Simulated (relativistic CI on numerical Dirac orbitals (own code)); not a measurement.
# Line list: Electric-dipole lines, Rn³²⁺

These numbers are calculated, not measured: Dirac-Coulomb-Breit CI, separate exchange-only KLI orbitals for each configuration, model QED (radiative potential, 1s self-energy scaled to tabulated hydrogen-like ionisation energies), unscaled Slater integrals (own radial code, finite nucleus).

Configurations in the expansion (outside the closed core [Ar] 3d10 4p6): 4s2 4d10 4f8, 4s2 4d9 4f9, 4s2 4d10 4f7 5s, 4s2 4d8 4f10, 4s2 4d10 4f6 5s2, 4s 4d10 4f9, 4s2 4d10 4f7 6s, 4d10 4f10, 4s2 4d10 4f7 7s, 4s 4d10 4f7 5s2. Levels of other configurations are missing.

| λ vac (Å) | Lower | Upper | A (s⁻¹) | log gf | S velocity/length |
| --- | --- | --- | --- | --- | --- |
| 59.648 | 4s2 4d10 4f8 5D_4 [2] | 4s2 4d10 4f7 5s 5G°_5 [396] | 1.88e+05 | -5.96 | 2.34 |
| 59.768 | 4s2 4d10 4f8 7F_6 [1] | 4s2 4d10 4f7 5s 3L°_7 [372] | 7.86e+04 | -6.20 | 2.36 |
| 59.966 | 4s2 4d10 4f8 7F_6 [1] | 4s2 4d10 4f7 5s 3K°_6 [364] | 1.66e+05 | -5.94 | 2.52 |
| 60.129 | 4s2 4d10 4f8 7F_6 [1] | 4s2 4d10 4f7 5s 5G°_6 [360] | 7.94e+04 | -6.25 | 2.32 |
| 60.150 | 4s2 4d10 4f8 7F_6 [1] | 4s2 4d10 4f7 5s 5I°_7 [358] | 1.37e+05 | -5.95 | 2.28 |
| 60.319 | 4s2 4d10 4f8 7F_6 [1] | 4s2 4d10 4f7 5s 5L°_7 [353] | 2.30e+05 | -5.73 | 2.52 |
| 60.479 | 4s2 4d10 4f8 7F_5 [3] | 4s2 4d10 4f7 5s 5I°_4 [392] | 1.33e+05 | -6.18 | 2.32 |
| 60.494 | 4s2 4d10 4f8 7F_6 [1] | 4s2 4d10 4f7 5s 3H°_6 [348] | 9.63e+04 | -6.16 | 2.47 |
| 60.506 | 4s2 4d10 4f8 7F_5 [3] | 4s2 4d10 4f7 5s 5H°_6 [390] | 1.77e+05 | -5.90 | 2.55 |
| 60.520 | 4s2 4d10 4f8 5D_4 [2] | 4s2 4d10 4f7 5s 5K°_5 [365] | 1.57e+05 | -6.02 | 2.55 |
| 60.792 | 4s2 4d10 4f8 7F_6 [1] | 4s2 4d10 4f7 5s 5I°_6 [340] | 1.09e+05 | -6.11 | 2.50 |
| 60.858 | 4s2 4d10 4f8 7F_6 [1] | 4s2 4d10 4f7 5s 5I°_5 [338] | 9.20e+04 | -6.25 | 2.30 |
| 61.054 | 4s2 4d10 4f8 7F_6 [1] | 4s2 4d10 4f7 5s 7I°_7 [336] | 3.64e+05 | -5.52 | 2.61 |
| 61.251 | 4s2 4d10 4f8 7F_6 [1] | 4s2 4d10 4f7 5s 5G°_6 [330] | 1.39e+05 | -5.99 | 2.61 |
| 61.272 | 4s2 4d10 4f8 7F_6 [1] | 4s2 4d10 4f7 5s 7H°_7 [329] | 1.09e+05 | -6.04 | 2.71 |
| 61.470 | 4s2 4d10 4f8 7F_5 [3] | 4s2 4d10 4f7 5s 5G°_6 [360] | 1.19e+05 | -6.06 | 2.85 |
| 61.681 | 4s2 4d10 4f8 5D_4 [2] | 4s2 4d10 4f7 5s 5G°_5 [335] | 1.09e+05 | -6.17 | 2.59 |
| 61.711 | 4s2 4d10 4f8 7F_6 [1] | 4s2 4d10 4f7 5s 7D°_5 [323] | 1.22e+05 | -6.11 | 2.43 |
| 62.059 | 4s2 4d10 4f8 7F_4 [9] | 4s2 4d10 4f7 5s 5G°_5 [396] | 2.31e+05 | -5.83 | 2.80 |
| 62.513 | 4s2 4d10 4f8 7F_6 [8] | 4s2 4d10 4f7 5s 5I°_7 [358] | 1.34e+05 | -5.93 | 2.83 |
| 63.266 | 4s2 4d10 4f8 7F_5 [3] | 4s2 4d10 4f7 5s 7G°_6 [321] | 4.29e+05 | -5.47 | 2.92 |
| 63.726 | 4s2 4d10 4f8 7F_6 [8] | 4s2 4d10 4f7 5s 7H°_7 [329] | 1.28e+05 | -5.93 | 2.99 |
| 63.948 | 4s2 4d10 4f8 7F_3 [5] | 4s2 4d10 4f7 5s 5D°_4 [317] | 1.63e+05 | -6.05 | 2.70 |
| 64.132 | 4s2 4d10 4f8 5H_7 [11] | 4s2 4d10 4f7 5s 5I°_8 [344] | 1.40e+05 | -5.83 | 2.98 |
| 64.338 | 4s2 4d10 4f8 5H_5 [13] | 4s2 4d10 4f7 5s 3H°_6 [348] | 3.32e+05 | -5.57 | 2.89 |
| 64.414 | 4s2 4d10 4f8 7F_3 [5] | 4s2 4d10 4f7 5s 5D°_4 [314] | 1.67e+05 | -6.03 | 2.80 |
| 64.475 | 4s2 4d10 4f8 5H_6 [18] | 4s2 4d10 4f7 5s 5I°_7 [358] | 2.64e+05 | -5.61 | 2.98 |
| 64.903 | 4s2 4d10 4f8 7F_2 [4] | 4s2 4d10 4f7 5s 7I°_3 [305] | 2.93e+05 | -5.89 | 2.73 |
| 66.706 | 4s2 4d10 4f8 7F_2 [4] | 4s2 4d10 4f7 5s 5H°_3 [299] | 1.84e+05 | -6.07 | 2.97 |
| 68.564 | 4s2 4d10 4f8 7F_2 [4] | 4s2 4d10 4f7 5s 7S°_3 [297] | 1.68e+05 | -6.08 | 3.07 |

Terms are leading LS components. Brackets give the number of a level in order of energy, since labels repeat. The list gives strong lines, with weight on those to low levels, among the lowest 400 of 9810 levels, so that lines to higher ones, which can be the strongest, are missing. Levels whose partners in the same complex of configurations lie outside the list can be far off, and so can their lines. Rates are taken at the computed energies, electric ones in the length gauge. A velocity-to-length ratio far from 1 marks an uncertain rate.

At this charge energies of transitions that change n are usually good to better than 1 %, and those within a shell (Δn = 0) to a few per cent. Terms inside the open d or f shell come out 10 to 20 % too wide with unscaled integrals.

LS names give the leading component of a level, which can be under half, so a name can repeat, a term be missing and a line seem to break the LS rules.

The run behind this took 31 s of wall time on one thread (processor not recorded).
